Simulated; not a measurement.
Energy profile

The step: C₂H₇AlO₂ ([CH3][CH2][Al]([OH])[OH]) → AlHO₂ ([O][Al][OH]) + C₂H₆ (CC); bonds formed: C2–H5; bonds broken: Al1–C2, O4–H5 (atoms numbered as in the saddle structure below).

```xyz
12
angstrom
Al -0.3366 1.4327 0.4349
C 0.5308 -0.1809 -0.6886
C -0.1460 -1.4852 -0.2793
O -1.0966 1.9819 -0.8965
H -0.2869 0.7658 -1.1078
O 0.1292 1.3225 2.0445
H 0.9511 -0.2414 -1.6961
H 1.4174 0.0270 -0.0648
H 0.5196 -2.3436 -0.3981
H -0.4648 -1.4723 0.7675
H -1.0349 -1.6630 -0.8880
H -0.1823 1.8564 2.7724
```

Electronic energies by CCSD(T) at an estimated basis limit (MP2 extrapolated from triple and quadruple zeta, plus CCSD(T) − MP2 in triple zeta), on PBE0-D4/def2-TZVP structures; C2H7AlO2, closed shell; no counterpoise correction. Basis: def2-TZVPP and def2-QZVPP; cores frozen in the correlated methods. Extrapolation: Hartree–Fock as exp(−7.88 √X), correlation as X^−2.97.

(1) Give the profile in kcal/mol, counted from the start structure. (An estimate is asked for; the value comes from the calculation.)

T1 diagnostic: at most 0.024.

## Answers

(1) Computed:
```tsv
point	kcal/mol
start structure	0.00
saddle	68.45
end structure	53.61
separated: AlHO2 (linked as [O][Al][OH]; Al1, O4, O6, H12; singlet) + C2H6 (linked as [CH3][CH3]; C2, C3, H5, H7, H8, H9, H10, H11; singlet)	58.10
```

For scale, one of the runs: CCSD(T)/def2-TZVPP, 264 basis functions, launched by `dft run in.yaml --threads 8 --pin off --events-out ev --progress --plain --max-ram 19148MiB`. Hardware: 8 CPU threads of an Arm Neoverse V1, shared host. Wall time 120 s; peak host memory 6.6 GiB.
